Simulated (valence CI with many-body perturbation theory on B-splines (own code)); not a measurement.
# Hyperfine factors and g values of Rn37+

Level of theory: valence CI with perturbative core correlation (CI+MBPT): three valence electrons over a frozen Dirac-Fock core [Kr] 4d10, a basis of 7 s, 7 p, 7 d, 7 f, 4 g, 2 h functions for each j, with the one-electron correlation potential Σ1, the two-electron term Σ2, the three-electron term Σ3, Breit, model QED; selected CI, second order for the rest, scaled by the run's own slope (own B-spline code, finite nucleus).

No measured spectrum was set against this ion. As an estimate, large intervals hold to a few tenths of a per cent, small ones and those within an open d or f shell to about a per cent. Excitations out of the core, of the other parity, are not computed and may begin above about 216 eV (a cautious bound); beyond it only levels of the ground parity were kept, without lifetimes.

A/g_I is the dipole constant over the nuclear g factor μ/I (μ in nuclear magnetons, uniformly magnetised nucleus), B/Q the quadrupole constant per barn. Both hold the static response of the core; the bare values leave it out. Large factors of s and p1/2 electrons are usually good to 5 to 10 %; those of open d and f shells near neutrality can be off by tens of per cent, and small factors of p3/2, d and f electrons come from cancelling terms and can be off by a factor of two or in sign, in half-filled shells by more. B is blank for J = 1/2, where it vanishes, and for nearly pure S terms. Energies count from the lowest level.

Levels are named by their leading jj configuration (3d3/2^4 stands for four electrons in 3d with j = 3/2), which in mixed levels can hold well under half, so a name can repeat and another be missing. Letters in brackets count levels of one name in rising energy.

```csv
Level,E (eV),g,A/g_I (MHz),A/g_I bare,B/Q (MHz/b),B/Q bare
(4f5/2^3) J=9/2,0.000,0.790,9230,8960,1800,1660
(4f5/2^3) J=3/2,6.194,0.746,9560,9180,-934,-856
(4f5/2^2 4f7/2) J=11/2 [a],8.017,0.973,6840,6920,3300,2970
(4f5/2^3) J=5/2,9.802,0.781,9090,8770,1850,1700
(4f5/2^2 4f7/2) J=9/2 [a],11.635,1.002,6810,6990,-3360,-3090
(4f5/2^2 4f7/2) J=13/2,12.740,1.044,6240,6490,7520,6800
(4f5/2^2 4f7/2) J=5/2 [a],13.696,0.952,6770,6780,-6550,-5990
(4f5/2^2 4f7/2) J=3/2 [a],13.883,1.369,2250,3170,-2870,-2670
(4f5/2^2 4f7/2) J=7/2 [a],14.043,1.011,6590,6780,-7050,-6460
(4f5/2^2 4f7/2) J=15/2,15.864,1.077,6060,6410,13000,11700
(4f5/2^2 4f7/2) J=7/2 [b],16.432,1.057,5510,5740,3820,3450
(4f5/2^2 4f7/2) J=11/2 [b],18.747,1.071,5740,6040,4340,3840
(4f5/2^2 4f7/2) J=1/2,18.775,0.288,19000,18000,,
(4f5/2^2 4f7/2) J=3/2 [b],18.889,1.080,6050,6410,2010,1880
(4f5/2^2 4f7/2) J=5/2 [b],19.124,1.137,5340,5810,5810,5330
(4f5/2^2 4f7/2) J=9/2 [b],19.607,1.139,4850,5290,3860,3450
(4f5/2 4f7/2^2) J=13/2 [a],19.656,1.002,6050,6150,9550,8700
(4f5/2 4f7/2^2) J=9/2 [a],22.364,1.074,5760,6070,-3660,-3320
(4f5/2 4f7/2^2) J=15/2,22.800,1.060,5590,5840,13900,12600
(4f5/2 4f7/2^2) J=7/2 [a],22.878,1.050,5370,5560,-6490,-5930
(4f5/2 4f7/2^2) J=11/2 [a],23.458,1.060,5340,5560,3090,2760
(4f5/2 4f7/2^2) J=3/2 [a],24.223,1.227,2450,2930,-980,-862
(4f5/2 4f7/2^2) J=5/2 [a],25.828,1.181,3980,4460,-7010,-6400
(4f5/2 4f7/2^2) J=9/2 [b],26.775,1.040,5370,5530,5620,5120
(4f5/2 4f7/2^2) J=11/2 [b],27.182,1.117,5170,5560,1680,1500
(4f5/2 4f7/2^2) J=7/2 [b],27.442,1.352,2430,3320,11500,10400
(4f5/2 4f7/2^2) J=1/2,27.530,0.365,15800,14800,,
(4f5/2 4f7/2^2) J=13/2 [b],28.395,1.058,5810,6070,8510,7780
(4f5/2 4f7/2^2) J=17/2,29.137,1.054,5710,5950,23100,21000
(4f5/2 4f7/2^2) J=3/2 [b],29.162,1.011,6400,6570,5940,5380
(4f5/2 4f7/2^2) J=5/2 [b],30.673,1.005,7050,7270,-308,-245
(4f7/2^3) J=15/2,31.734,1.056,5010,5190,13300,12100
(4f7/2^3) J=9/2,32.247,1.121,4600,4950,-3230,-2930
(4f5/2^2 4f7/2) J=7/2 [c],35.259,1.034,4520,4580,17600,16000
(4f5/2 4f7/2^2) J=7/2 [c],35.725,1.070,6020,6350,3360,3050
(4f7/2^3) J=3/2,36.073,1.073,4790,5000,-7250,-6580
(4f7/2^3) J=11/2,36.261,1.098,4730,5020,2720,2490
(4f5/2 4f7/2^2) J=9/2 [c],36.364,1.073,5610,5910,4030,3730
(4f7/2^3) J=5/2,38.690,1.124,5240,5660,10600,9630
(4f5/2 4f7/2^2) J=5/2 [c],48.777,0.872,7820,7680,16100,14700
```

Run time: the run behind this needed 70 s of wall time on one thread of Intel Xeon at 2.3 GHz. The host was shared, so the time is rough.
